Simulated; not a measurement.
Consider the redistribution: `NB[SeH]` + `CBC` → `CBBN` + `C[SeH]`.

Isolated molecules relaxed with PBE0-D4/def2-TZVP; ΔE leaves out vibrations. CCSD(T)/CBS is the MP2 limit (def2-TZVPP, def2-QZVPP) plus CCSD(T) − MP2 in def2-TZVPP, frozen cores. Functionals use def2-TZVPP. For Se outer-core shells are correlated without core-valence functions, which leaves a few kJ/mol of doubt a bond. Scalar relativity is left out up to krypton. Each species was taken in one conformer, which may not be the lowest.

`NB[SeH]`:

```xyz
7

N     0.206   -0.967    0.709
B    -0.186   -0.038   -0.247
Se    0.450    1.809   -0.145
H    -0.106   -1.922    0.680
H     0.815   -0.765    1.484
H    -0.913   -0.361   -1.135
H    -0.266    2.245   -1.346
```

`CBC`:

Cartesian coordinates in Å:
```
C -1.102 0.270 0.789
B 0.391 0.232 0.345
C 0.873 -0.404 -0.992
H -1.442 1.298 0.587
H -1.244 0.129 1.863
H -1.766 -0.397 0.235
H 1.216 0.718 1.076
H 1.704 0.130 -1.460
H 0.087 -0.586 -1.728
H 1.284 -1.389 -0.717
```

`CBBN`:

Z-matrix (Å, degrees):
```
C
B 1 1.563
H 1 1.094 2 113.6
H 1 1.103 2 104.6 3 -113.8
H 1 1.092 2 116.1 3 128.9
B 2 1.676 1 124.6 3 -149.5
H 2 1.207 1 115.9 3 37.2
N 6 1.393 2 126.8 1 94.1
H 6 1.209 2 117.6 1 -85.9
H 8 1.006 6 123.0 2 179.6
H 8 1.006 6 124.0 2 0.3
```

`C[SeH]`:

```xyz
6

C     0.256   -0.403   -0.265
Se   -0.043    1.445    0.275
H     0.480   -1.023    0.600
H     1.119   -0.385   -0.929
H    -0.606   -0.788   -0.806
H    -1.205    1.153    1.125
```

```tsv
level	ΔE (kJ/mol)
BLYP-D4	135.8
B2PLYP	142.7
```

(1) What does CCSD(T)/CBS give? (An estimate is asked.)

Largest T1 diagnostic among the species: 0.012.

Answers

(1) The program gave: +144.9 kJ/mol. The listed levels differ from it by -9.1, -2.2 kJ/mol.

From PBE to PBE0 (25 % exact exchange), in def2-TZVPP and without D4, ΔE moves by +3.8 kJ/mol. Leaving LDA and LC-ωPBE aside and taking each functional with its dispersion term where it has one, the values, not all of them listed here, spread over 13.8 kJ/mol, from BLYP-D4 to r2SCAN0-D4. LDA lies +10.7 kJ/mol from PBE without D4.

CCSD(T)/CBS has its own doubt, a few kJ/mol and more with outer-core shells, so smaller differences from it don't rank the levels.

Wall times of runs on species here (6 to 11 atoms): BLYP-D4/def2-TZVPP single point (4 runs), 1.4 to 2.5 s each; LC-wPBE/def2-TZVPP single point (2 runs), 2.4 to 2.9 s each; r2SCAN0-D4/def2-TZVPP single point (4 runs), 3 to 5 s each; MP2/def2-QZVPP single point (4 runs), 9.5 to 25 s each; CCSD(T)/def2-TZVPP single point (4 runs), 17 to 98 s each; PBE0-D4/def2-TZVP vibrational analysis (4 runs), 43 s to 2.1 min each. They ran on 2 threads of Arm Neoverse V1 or Arm Neoverse V2 (where recorded). Some hosts were shared, so the times are rough. The program was a development build.
